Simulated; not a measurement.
The numbers below are computed, except where a source is named.
Task: Neutral bohrium, 107 electrons, occupied as [Rn] 5f14 6d5 7s2 (the NIST ground configuration). Level of theory: non-relativistic Kohn-Sham, TPSS, spin-polarised, spherical densities, point nucleus; open shells are filled with parallel spins first (spin-orbit coupling, left out, can overturn this in heavy ions); meta-GGA in the generalised Kohn-Sham scheme; relativity is left out, which matters for an element this heavy (a radial shooting solver on a logarithmic mesh with Libxc functionals). Some entries of the table are withheld. Estimate them.

orbital  occ.  eigenvalue (eV)  <r^2> (bohr^2)  <r> (bohr)
1s down     1        -137531.0       0.0002661     0.01411
1s up       1        -137531.0       0.0002661     0.01411
2s up       1        -24593.08        0.004040     0.05875
2s down     1        -24592.93        0.004040     0.05875
2p up       3        -23908.92        0.002955     0.04946
2p down     3        -23908.81        0.002955     0.04946
3s up       1        -6516.138         0.02379      0.1446
3s down     1        -6516.099         0.02379      0.1446
3p up       3        -6170.957         0.02155      0.1366
3p down     3        -6170.918         0.02155      0.1366
3d up       5        -5528.062         0.01608      0.1177
3d down     5        -5527.971         0.01608      0.1177
4s up       1        -1783.736          0.1013      0.3003
4s down     1        -1783.678          0.1013      0.3003
4p up       3        -1615.735          0.1002      0.2976
4p down     3        -1615.661          0.1002      0.2976
4d up       5        -1301.084         0.09593      0.2894
4d down     5        -1300.974         0.09593      0.2894
4f up       7        -859.2460         0.08308      0.2686
4f down     7        -859.1339         0.08307      0.2686
5s up       1        -412.4603          0.3957      0.5956
5s down     1        -412.2694          0.3959      0.5958
5p up       3        -340.9547          0.4200      0.6123
5p down     3        -340.7754          0.4201      0.6124
5d up       5        -212.2484          0.4845      0.6543
5d down     5        -212.0579          0.4841      0.6541
6s up       1         -61.2513           1.911       1.309
6s down     1         -58.9921           1.873       1.296
5f up       7         -52.2946             (1)      0.7901
5f down     7         -51.8204             (2)      0.7853
6p up       3         -39.8814           2.338       1.444
6p down     3         -37.2039           2.293       1.429
6d up       5          -8.4917           4.731         (3)
6d down     0          -5.4934           5.294         (4)
7s up       1          -4.8853           14.91       3.625
7s down     1          -3.6994           18.09       3.983

Result: 
(1) 5f up <r^2> (bohr^2): 0.7320
(2) 5f down <r^2> (bohr^2): 0.7214
(3) 6d up <r> (bohr): 2.014
(4) 6d down <r> (bohr): 2.102

The calculation behind this took 3.6 s (wall time) on one thread (processor not recorded).
